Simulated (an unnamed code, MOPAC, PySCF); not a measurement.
Quantity: vertical ionisation energy (energy after one electron is removed minus that of the parent at the parent's geometry), in eV, for 12 gas-phase cases. Each level is set beside frozen-core CCSD(T)/cc-pVTZ (unnamed code) at the same geometry; that level has limits of its own, so these are differences and not errors against nature. The cases were drawn at random from main-group species without core potentials whose T1 diagnostic is under 0.02 (0.04 for open shells) and whose DFT solution showed no instability where it was tested. HF, MP2 and DFT values come from PySCF or the unnamed code, semi-empirical ones (differences of heats of formation) from MOPAC.

| case | reference level | PBE-D3(BJ)/def2-TZVP |
|---|---|---|
| `BF` | 12.74 | 12.10 |
| `C#COC` | 9.59 | 9.33 |
| `[SiH3]B([SiH3])[SiH3]` | 9.98 | 9.43 |
| `[F][GeH2][F]` | 13.04 | 12.03 |
| `B=S` | 11.15 | 11.22 |
| `BOC=O` (B–O–C–O torsion 29°) | 11.51 | 10.81 |
| `B=N` | 11.41 | 11.52 |
| `C=C[SiH2]O` (C–C–Si–O torsion -7°, C–Si–O–H torsion -69°) | 10.42 | 9.83 |
| `OB(Br)Br` (H–O–B–Br torsion 0°) | 10.78 | 10.14 |
| `BBOC` | 10.25 | 9.74 |
| `[F][GaH2]` | 11.88 | 11.17 |
| `[F][GeH]([F])[F]` | 14.45 | 13.20 |

Q: How far do PBE and the other levels lie from the reference level over this set, and where does PBE do worst and best?

A: 
```
level                                            cases  mean signed difference  mean absolute difference  largest
-----------------------------------------------  -----  ----------------------  ------------------------  -------
B3LYP-D3(BJ)/def2-TZVP                               6                  -0.175                     0.180   -0.335
PBE-D3(BJ)/def2-TZVP                                12                   -0.56                      0.59    -1.25
frozen-core MP2/cc-pVTZ                             12                  +0.150                     0.151    +0.44
B3LYP/6-31G*                                        12                  -0.392                     0.395    -0.80
PBE/6-31G*                                          11                   -0.70                      0.71    -1.51
SVWN5/6-31G*                                         9                   -0.63                      0.68    -1.32
minus the HOMO energy of AM1                        12                   -0.44                      0.58    -1.60
minus the HOMO energy of B3LYP-D3(BJ)/def2-TZVP      6                   -3.01                      3.01    -3.57
minus the HOMO energy of B3LYP/6-31G*               12                   -3.20                      3.20    -3.86
minus the HOMO energy of HF/3-21G                   12                  +0.421                     0.427    +1.15
minus the HOMO energy of HF/6-31G*                  12                   +0.45                      0.52    +1.25
minus the HOMO energy of HF/STO-3G                  12                   -2.31                      2.31    -4.51
minus the HOMO energy of PBE-D3(BJ)/def2-TZVP       12                   -4.10                      4.10    -4.98
minus the HOMO energy of PM3                        12                  -0.019                      0.68    -1.79
minus the HOMO energy of PM6                        12                   -0.53                      0.69    -1.50
minus the HOMO energy of PM7                        12                   -0.50                      0.73    -2.13
minus the HOMO energy of SVWN5/6-31G*               12                   -4.29                      4.29    -5.27
HF/6-31G*                                           11                   -0.76                      0.77    -1.93
HF/cc-pVTZ                                          12                   -0.86                      0.86    -1.82
```
PBE-D3(BJ)/def2-TZVP lies farthest off for `[F][GeH]([F])[F]` (-1.25 eV); `[F][GeH2][F]` (-1.00 eV); `[F][GaH2]` (-0.71 eV). It lies closest for `B=S` (+0.067 eV); `B=N` (+0.109 eV); `C#COC` (-0.268 eV).
